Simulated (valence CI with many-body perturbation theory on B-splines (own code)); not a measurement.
**Pu12+: magnetic and hyperfine properties of the levels**

Computed by relativistic CI+MBPT: four valence electrons over a frozen Dirac-Fock core [Xe] 4f14 5d10, a basis of 8 s, 8 p, 9 d, 9 f, 6 g, 3 h, 2 i functions for each j, with the one-electron correlation potential Σ1, the two-electron term Σ2, the three-electron term Σ3, Breit, model QED; selected CI, second order for the rest, scaled by the run's own slope (own B-spline code, finite nucleus).

No measured levels were compared; by estimate levels hold to about 250 cm⁻¹ or 0.2 % of their energy and the worst to 1 %, as in measured heavy ions of charge 2 to 7; those with d or f electrons hold less well. Core correlation moves these levels by up to 22000 cm⁻¹, and in measured spectra 5 to 20 % of such shifts remained as error; rates that hang on mixing are uncertain with them.

A/g_I is the dipole constant over the nuclear g factor μ/I (μ in nuclear magnetons, uniformly magnetised nucleus), B/Q the quadrupole constant per barn. Both hold the static response of the core; the bare values leave it out. Large factors of s and p1/2 electrons are usually good to 5 to 10 %; those of open d and f shells near neutrality can be off by tens of per cent, and small factors of p3/2, d and f electrons come from cancelling terms and can be off by a factor of two or in sign, in half-filled shells by more. B is blank for J = 1/2, where it vanishes, and for nearly pure S terms. Energies count from the lowest level. Levels with J = 0 are left out.

Levels are named by their leading jj configuration (3d3/2^4 stands for four electrons in 3d with j = 3/2), which in mixed levels can hold well under half, so a name can repeat and another be missing. Letters in brackets count levels of one name in rising energy.

| Level | E (cm⁻¹) | g | A/g_I (MHz) | A/g_I bare | B/Q (MHz/b) | B/Q bare |
| --- | --- | --- | --- | --- | --- | --- |
| (5f5/2 6s^2 6p1/2) J=3 | 99574 | 0.829 | 18700 | 17800 | 1100 | 560 |
| (5f5/2 6s^2 6p1/2) J=2 | 106280 | 0.883 | -13300 | -12100 | 1590 | 1170 |
| (5f7/2 6s^2 6p1/2) J=3 | 115760 | 1.186 | -12500 | -11300 | 320 | -318 |
| (5f7/2 6s^2 6p1/2) J=4 | 118440 | 1.092 | 13800 | 13300 | -461 | -1090 |
| (6s^2 6p1/2 6p3/2) J=1 | 129010 | 1.500 | -19800 | -19400 | 8110 | 7290 |
| (6s^2 6p1/2 6p3/2) J=2 | 139280 | 1.163 | 28900 | 26700 | 11000 | 9830 |
| (5f5/2^2 6s^2) J=4 | 215040 | 0.827 | 915 | 1050 | 1980 | 1430 |
| (5f5/2^2 6s^2) J=2 | 222820 | 0.713 | 1030 | 739 | -736 | -543 |
| (5f5/2 5f7/2 6s^2) J=5 | 225480 | 1.032 | 754 | 1020 | 2350 | 1550 |
| (5f5/2 5f7/2 6s^2) J=3 | 229050 | 1.066 | 1020 | 1230 | -605 | -484 |
| (5f5/2 5f7/2 6s^2) J=4 | 229570 | 1.069 | 941 | 1230 | 2060 | 1710 |
| (5f7/2^2 6s^2) J=6 | 234270 | 1.155 | 650 | 1070 | 2900 | 1820 |
| (5f5/2 6s^2 6p3/2) J=3 | 237300 | 0.985 | 2130 | 1990 | -1640 | -1710 |
| (5f5/2 6s^2 6p3/2) J=2 [a] | 239170 | 0.987 | 860 | 1060 | -4680 | -4030 |
| (5f7/2^2 6s^2) J=4 | 239550 | 1.149 | 865 | 1130 | -835 | -703 |
| (5f5/2 6s^2 6p3/2) J=4 | 244840 | 1.138 | 2300 | 2300 | 8960 | 7610 |
| (5f5/2 6s^2 6p3/2) J=2 [b] | 246610 | 1.064 | 1060 | 1180 | -5150 | -4670 |
| (5f5/2 6s^2 6p3/2) J=1 | 249080 | 0.605 | -2670 | -1690 | 1980 | 1690 |
| (5f5/2 5f7/2 6s^2) J=1 | 249260 | 1.393 | 12.9 | 504 | 1010 | 692 |
| (5f5/2 5f7/2 6s^2) J=6 | 250380 | 1.010 | 785 | 925 | 4910 | 3320 |
| (5f7/2 6s^2 6p3/2) J=3 | 252470 | 1.179 | 608 | 959 | -9700 | -9040 |
| (5f7/2 6s^2 6p3/2) J=5 | 252710 | 1.200 | 2320 | 2250 | 18500 | 15900 |
| (5f7/2^2 6s^2) J=2 | 254890 | 1.339 | 877 | 1560 | -1100 | -605 |
| (5f7/2 6s^2 6p3/2) J=4 | 261230 | 1.070 | 2070 | 2000 | 6100 | 5000 |
| (5f7/2 6s^2 6p3/2) J=2 | 263610 | 1.164 | 792 | 1110 | 1690 | 1240 |
| (6s^2 6p3/2^2) J=2 | 284120 | 1.179 | 3690 | 3470 | 6960 | 6210 |
| (5f5/2 6s 6p1/2^2) J=2 | 288490 | 0.608 | -53500 | -49800 | -852 | -1120 |
| (5f5/2 6s 6p1/2^2) J=3 | 292330 | 1.100 | 45400 | 42700 | -680 | -1050 |
| (5f7/2 6s 6p1/2^2) J=4 | 304980 | 1.286 | 41800 | 39400 | -1880 | -2400 |
| (5f7/2 6s 6p1/2^2) J=3 | 315540 | 0.988 | -29700 | -27400 | -2020 | -2420 |
| (6s 6p1/2^2 6p3/2) J=2 | 319230 | 1.594 | 91500 | 84900 | 13200 | 11800 |
| (6s 6p1/2^2 6p3/2) J=1 | 345500 | 1.033 | -76300 | -72000 | 11700 | 10600 |
| (5f5/2^2 6s 6p1/2) J=4 [a] | 375840 | 0.704 | -17100 | -15900 | 2590 | 1980 |
| (5f5/2^2 6s 6p1/2) J=2 [a] | 385370 | 0.552 | -25100 | -23800 | 396 | 504 |
| (5f5/2^2 6s 6p1/2) J=5 | 386490 | 0.964 | 19100 | 18100 | -1020 | -1380 |
| (5f5/2 5f7/2 6s 6p1/2) J=3 [a] | 390330 | 0.977 | 326 | 452 | -2090 | -1920 |

The calculation behind this took 9.2 min of wall time on one thread of Intel Xeon at 2.3 GHz. The host was shared with other jobs, which can slow a run.
